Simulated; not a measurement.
Reaction (ligand exchange at a W–C bond): `C[N]=[W]([CH3])(=[N]C)[O]C` + CH₃OH → `C[N]=[W](=[N]C)([O]C)[O]C` + CH₄

Calculated with an electronic-structure code (gas phase, PBE0-D4/def2-TZVP geometries, no zero-point term in ΔE). CCSD(T)/CBS is the MP2 limit (def2-TZVPP, def2-QZVPP) plus CCSD(T) − MP2 in def2-TZVPP, frozen cores. This one scheme is used for every species. Functionals use def2-TZVPP. HSE06 is defined as in plane-wave codes. Elements past krypton have def2 core potentials. For W outer-core shells are correlated without core-valence functions, which leaves a few kJ/mol of doubt a bond. Each species was taken in one conformer, which may not be the lowest.

`C[N]=[W]([CH3])(=[N]C)[O]C`:

Cartesian coordinates in Å:
```
C 0.796 -2.486 0.825
N 0.174 -1.215 0.731
W -0.362 0.293 0.014
C -2.482 0.079 -0.065
N 0.099 0.412 -1.673
C 0.690 0.228 -2.946
O 0.127 1.802 1.042
C 0.878 2.112 2.180
H 0.064 -3.245 1.122
H 1.238 -2.799 -0.128
H 1.587 -2.480 1.582
H -2.923 0.971 -0.521
H -2.881 -0.043 0.947
H -2.780 -0.788 -0.657
H -0.082 0.233 -3.724
H 1.226 -0.726 -3.016
H 1.396 1.034 -3.178
H 1.853 2.516 1.890
H 0.349 2.873 2.762
H 1.033 1.231 2.812
```

CH₃OH:

Cartesian coordinates in Å:
```
C -0.331 -0.002 -0.131
O 0.943 0.521 0.166
H -0.880 0.777 -0.662
H -0.897 -0.263 0.771
H -0.280 -0.885 -0.781
H 1.445 -0.148 0.636
```

`C[N]=[W](=[N]C)([O]C)[O]C`:

Cartesian coordinates in Å:
```
C 1.926 -2.044 0.563
N 0.914 -1.059 0.676
W -0.223 0.218 0.284
N -0.290 0.459 -1.452
C -0.105 0.285 -2.846
O -1.935 -0.302 0.904
C -2.463 -1.424 1.554
O 0.359 1.832 1.086
C 0.728 3.099 0.620
H 2.825 -1.747 1.114
H 2.209 -2.221 -0.481
H 1.583 -2.997 0.982
H 0.620 -0.507 -3.066
H -1.050 0.028 -3.337
H 0.262 1.211 -3.303
H -1.676 -2.030 2.014
H -3.016 -2.045 0.842
H -3.155 -1.093 2.334
H 0.281 3.863 1.264
H 0.390 3.264 -0.409
H 1.816 3.210 0.655
```

CH₄:

Cartesian coordinates in Å:
```
C 0.000 0.000 0.000
H -0.804 -0.566 0.469
H 0.572 0.522 0.767
H -0.424 0.726 -0.694
H 0.656 -0.681 -0.542
```

Q: Is it downhill or uphill in electronic energy at CCSD(T)/CBS, and by how much? (An estimate is asked.)

A: the program gave: Downhill: ΔE = -106.6 kJ/mol.

Q: What do these levels give: BLYP-D4, r2SCAN-D4, r2SCAN0-D4, B2PLYP, PBE, BLYP, r2SCAN0, HSE06, BHLYP, CAM-B3LYP, MP2/def2-QZVPP, MP2/CBS(def2)? (An estimate is asked.)

A: Computed: BLYP-D4 -122.3, r2SCAN-D4 -119.5, r2SCAN0-D4 -113.6, B2PLYP -116.2, PBE -111.0, BLYP -119.1, r2SCAN0 -112.7, HSE06 -107.1, BHLYP -115.2, CAM-B3LYP -118.2, MP2/def2-QZVPP -108.4, MP2/CBS(def2) -107.8 kJ/mol.

Largest T1 diagnostic among the species: 0.018.

In def2-TZVPP, CCSD(T) changes the Hartree–Fock value by +6.2 kJ/mol (the triples alone add −2.4 kJ/mol) and MP2 changes it by +5.1 kJ/mol. From r2SCAN to r2SCAN0 (25 % exact exchange), in def2-TZVPP and without D4, ΔE moves by +6.1 kJ/mol.

Wall times of runs on species here (5 to 21 atoms): BLYP-D4/def2-TZVPP single point (4 runs), 0.25 to 13 s each on 2 to 5 threads, plus one NVIDIA H100 GPU for 2 of the runs; r2SCAN-D4/def2-TZVPP single point (4 runs), 0.6 to 13 s each on 2 to 5 threads, plus one NVIDIA H100 GPU for 2 of the runs; PBE0-D4/def2-TZVPP single point (4 runs), 0.25 to 14 s each on 2 to 5 threads, plus one NVIDIA H100 GPU for 2 of the runs; PBE0-D4/def2-TZVP vibrational analysis (2 runs), 1.7 to 29 s each on 2 threads; CCSD(T)/def2-TZVPP single point (4 runs), 0.55 to 78 s each on 2 to 5 threads, plus one NVIDIA H100 GPU for 2 of the runs; PBE0-D4/def2-TZVP relaxation (4 runs), 0.85 s to 2.4 min each on 2 to 5 threads, plus one NVIDIA H100 GPU for 2 of the runs. The processor was AMD EPYC 7R13 (where recorded). Some hosts and some GPUs were shared with other jobs. The program was a development build.
